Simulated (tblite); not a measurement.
Parent: `[CH3:1][C:2]([CH3:3])([CH3:4])[CH2:5][SiH2:6][PH2:7]` with C2–C5–Si6–P7 178°, C5–Si6–P7–H 77° and 170°, C5H15PSi.

Structures optimised with GFN2-xTB, isolated species. One conformer each, not checked by frequencies here.

| coordinate of the parent | value |
| --- | --- |
| C1–C2 | 1.528 Å |
| C2–C3 | 1.534 Å |
| C2–C4 | 1.528 Å |
| C2–C5 | 1.533 Å |
| C5–Si6 | 1.904 Å |
| Si6–P7 | 2.245 Å |
| C1–C2–C3 | 109.0° |
| C1–C2–C4 | 109.5° |
| C1–C2–C5 | 110.4° |
| C3–C2–C4 | 108.9° |
| C3–C2–C5 | 108.4° |
| C4–C2–C5 | 110.6° |
| C2–C5–Si6 | 118.3° |
| C5–Si6–P7 | 104.5° |

How does the shared frame change in `[CH:1]#[C:2][CH2:3][C:4]([CH3:5])([CH3:6])[CH2:7][SiH2:8][PH2:9]` with C2–C3–C4–C5 -64°, C3–C4–C7–Si8 58°, C4–C7–Si8–P9 180°, C7–Si8–P9–H -77° and -170°, C7H15PSi? Atoms pair as C1 = C6, C2 = C4, C3 = C5, C4 = C3, C5 = C7, Si6 = Si8, P7 = P9 (parent first).

```json
{"parent": "C1–C2", "relative": "C6–C4", "value in the relative": "1.528 Å", "change": "0.000"}
{"parent": "C2–C3", "relative": "C4–C5", "value in the relative": "1.533 Å", "change": "-0.001"}
{"parent": "C2–C4", "relative": "C4–C3", "value in the relative": "1.540 Å", "change": "+0.012"}
{"parent": "C2–C5", "relative": "C4–C7", "value in the relative": "1.532 Å", "change": "-0.001"}
{"parent": "C5–Si6", "relative": "C7–Si8", "value in the relative": "1.904 Å", "change": "0.000"}
{"parent": "Si6–P7", "relative": "Si8–P9", "value in the relative": "2.243 Å", "change": "-0.002"}
{"parent": "C1–C2–C3", "relative": "C6–C4–C5", "value in the relative": "109.0°", "change": "0.0"}
{"parent": "C1–C2–C4", "relative": "C6–C4–C3", "value in the relative": "108.8°", "change": "-0.7"}
{"parent": "C1–C2–C5", "relative": "C6–C4–C7", "value in the relative": "110.7°", "change": "+0.3"}
{"parent": "C3–C2–C4", "relative": "C5–C4–C3", "value in the relative": "109.1°", "change": "+0.2"}
{"parent": "C3–C2–C5", "relative": "C5–C4–C7", "value in the relative": "108.8°", "change": "+0.4"}
{"parent": "C4–C2–C5", "relative": "C3–C4–C7", "value in the relative": "110.5°", "change": "-0.1"}
{"parent": "C2–C5–Si6", "relative": "C4–C7–Si8", "value in the relative": "118.2°", "change": "-0.1"}
{"parent": "C5–Si6–P7", "relative": "C7–Si8–P9", "value in the relative": "104.5°", "change": "0.0"}
```

Of the parent's bonds, C2–C4 changes most (+0.012 Å). Bonds of the relative outside the shared frame: C1≡C2 1.197, C2–C3 1.447 Å.

The numbers are calculated, not measured.

Of two timed runs behind this (GFN2-xTB geometry optimisation; inputs of 22 to 24 atoms), the shorter took 0.33 s of wall time and the longer 0.57 s, on one thread of Arm Neoverse V1. The hosts were shared with other jobs.
